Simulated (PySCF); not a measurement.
Cr(Bz)(CO)3 (C9H6CrO3), SMILES [O+]#[C-]->[Cr](<-[C-]#[O+])<-[C-]#[O+].c1ccccc1 (of its parts, which are bonded in the computed structure), neutral, multiplicity 1. Atoms are numbered in the order given.

```xyz
19

Cr     0.0000     0.0000     0.1089
C      1.2305    -0.7104    -1.6226
C      0.0000    -1.4089    -1.6045
C     -1.2305    -0.7104    -1.6226
C     -1.2201     0.7044    -1.6045
C      0.0000     1.4208    -1.6226
C      1.2201     0.7044    -1.6045
H      2.1737    -1.2550    -1.5882
H      0.0000    -2.4990    -1.5588
H     -2.1737    -1.2550    -1.5882
H     -2.1642     1.2495    -1.5588
H      0.0000     2.5099    -1.5882
H      2.1642     1.2495    -1.5588
O      2.1352     1.2328     1.8199
C      1.3030     0.7523     1.1799
O      0.0000    -2.4655     1.8199
C      0.0000    -1.5046     1.1799
O     -2.1352     1.2328     1.8199
C     -1.3030     0.7523     1.1799
```

Coordinates come from a B3LYP-D3(BJ)/def2-SVP optimisation. The spin state was assumed, not searched. The isomer is the one that the SMILES or the coordinates give; other isomers of the formula were not compared.

Calculation: PBE/def2-SVP (PySCF).

ESP charges are fitted to the potential on shells at 1.4 to 2.0 van der Waals radii. Atomic charges (e):

```csv
atom,IAO,ESP fit,Löwdin,meta-Löwdin
Cr1,0.47,-0.62,-0.93,0.26
C2,-0.20,-0.20,0.02,-0.15
C3,-0.16,0.06,0.05,-0.10
C4,-0.20,-0.20,0.02,-0.15
C5,-0.16,0.06,0.05,-0.10
C6,-0.20,-0.19,0.02,-0.15
C7,-0.16,0.06,0.05,-0.10
H8,[?],0.16,0.05,0.13
H9,[?],0.13,0.05,0.13
H10,[?],0.16,0.05,0.13
H11,[?],0.13,0.05,0.13
H12,[?],0.16,0.05,0.13
H13,[?],0.13,0.05,0.13
O14,[?],-0.24,0.00,-0.22
C15,[?],0.30,0.15,0.13
O16,[?],-0.24,0.00,-0.22
C17,[?],0.30,0.15,0.13
O18,[?],-0.24,0.00,-0.22
C19,[?],0.30,0.15,0.13
```

Question: Fill in the missing entries. (The exact figures need the calculation; the answer reports its results.)

Answer: 
- H8, IAO: 0.17
- H9, IAO: 0.17
- H10, IAO: 0.17
- H11, IAO: 0.17
- H12, IAO: 0.17
- H13, IAO: 0.17
- O14, IAO: -0.24
- C15, IAO: 0.10
- O16, IAO: -0.24
- C17, IAO: 0.10
- O18, IAO: -0.24
- C19, IAO: 0.10
